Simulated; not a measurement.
def2 core potentials replace the inner electrons of Sn.

Species: [(CH3Sn)12O14(OH)6]2+ (charge 2, multiplicity 1).

Q: Give a relaxed geometry from PBE-D3(BJ)/def2-SVP.

A: This is not unique; one that fits is the end point of this relaxation, one of several conformers.
Cartesian coordinates (Å) in one orientation:
```xyz
86

Sn     3.270    -0.002    -0.192
Sn     1.634     2.827     0.216
Sn    -1.626     2.830    -0.215
Sn    -3.266     0.004     0.193
Sn    -1.631    -2.826    -0.215
Sn     1.629    -2.828     0.216
O      2.585     1.339     1.334
O     -0.134     2.912     1.321
O     -2.443     1.570     1.300
O     -2.445    -1.564     1.300
O     -0.138    -2.910     1.321
O      2.582    -1.341     1.334
Sn     1.961    -0.001     2.904
Sn    -1.000     1.704     2.888
Sn    -1.003    -1.701     2.888
O     -0.006     0.001     2.082
O      0.892     1.574     3.956
O     -1.977     0.002     3.846
O      0.890    -1.574     3.956
O      2.449     1.566    -1.298
O      0.142     2.911    -1.320
O     -2.579     1.343    -1.333
O     -2.581    -1.337    -1.333
O      0.137    -2.910    -1.320
O      2.446    -1.568    -1.298
Sn     1.006     1.703    -2.887
Sn    -1.958     0.003    -2.903
Sn     1.003    -1.702    -2.887
O      0.009     0.001    -2.080
O     -0.886     1.576    -3.955
O     -0.889    -1.572    -3.956
O      1.981    -0.001    -3.845
C      5.403    -0.003    -0.340
H      5.784    -0.938     0.110
H      5.790     0.876     0.207
H      5.677     0.054    -1.409
C      2.707     4.673     0.354
H      3.026     4.822     1.402
H      2.039     5.493     0.032
H      3.589     4.609    -0.310
C     -2.696     4.677    -0.352
H     -3.601     4.599     0.278
H     -2.976     4.849    -1.407
H     -2.041     5.490     0.011
C     -5.400     0.006     0.340
H     -5.781    -0.942    -0.080
H     -5.787     0.868    -0.234
H     -5.674     0.097     1.407
C     -2.702    -4.672    -0.353
H     -2.733    -4.988    -1.412
H     -3.725    -4.512     0.033
H     -2.172    -5.426     0.257
C      2.697    -4.677     0.354
H      2.164    -5.430    -0.254
H      2.730    -4.991     1.414
H      3.720    -4.519    -0.034
C      3.752    -0.002     4.094
H      4.336    -0.905     3.841
H      3.474    -0.006     5.164
H      4.332     0.906     3.848
C     -1.898     3.262     4.066
H     -1.681     3.087     5.136
H     -2.989     3.241     3.887
H     -1.473     4.229     3.741
C     -1.901    -3.259     4.066
H     -1.459    -4.224     3.758
H     -2.988    -3.253     3.867
H     -1.704    -3.071     5.137
H      1.326     2.327     4.400
H     -2.108     0.002     4.814
H      1.322    -2.326     4.402
C      1.907     3.259    -4.065
H      2.996     3.241    -3.880
H      1.478     4.226    -3.743
H      1.694     3.082    -5.135
C     -3.748     0.005    -4.092
H     -4.337    -0.894    -3.835
H     -3.471    -0.006    -5.162
H     -4.325     0.917    -3.851
C      1.899    -3.261    -4.065
H      1.705    -3.071    -5.137
H      1.453    -4.225    -3.759
H      2.986    -3.258    -3.864
H     -1.319     2.330    -4.399
H     -1.323    -2.324    -4.400
H      2.112    -0.001    -4.813
```
